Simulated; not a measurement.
Values are calculated unless marked as measured or tabulated.
All-electron atom: Fr3+ in [Hg] 6p4 (the NIST ground configuration). Level of theory: scalar-relativistic Kohn-Sham, LDA (Slater exchange, Perdew-Wang correlation), spin-polarised, spherical densities, finite nucleus; open shells are filled with parallel spins first (spin-orbit coupling, left out, can overturn this in heavy ions); Fermi nuclear charge, rms radius 5.6951 fm (a radial shooting solver on a logarithmic mesh with Libxc functionals).

Normalised radial functions P(r) = r R(r), r in bohr:

r           5d up
0.001075   0.0000
0.001481   0.0001
0.002023   0.0001
0.002764   0.0003
0.003776   0.0006
0.005158   0.0014
0.007047   0.0031
0.009704   0.0071
0.01326    0.0156
0.01811    0.0332
0.02474    0.0674
0.0338     0.1283
0.04618    0.2228
0.0636     0.3416
0.08688    0.4203
0.1187     0.3531
0.1622     0.0519
0.2215    -0.3872
0.3026    -0.6095
0.4168    -0.2668
0.5694     0.4810
0.7779     1.0592
1.063      1.0636
1.452      0.6609
1.999      0.2533
2.731      0.0581
3.731      0.0067
5.098      0.0003
6.964      0.0000
9.514      0.0000

5d up: eigenvalue -85.661 eV, 2 radial nodes at r = 0.169, 0.470 bohr, <r> = 1.03 bohr, 90 % of the charge inside 1.52 bohr.

Run time: the calculation behind this took 0.3 s of wall time on one thread (processor not recorded).
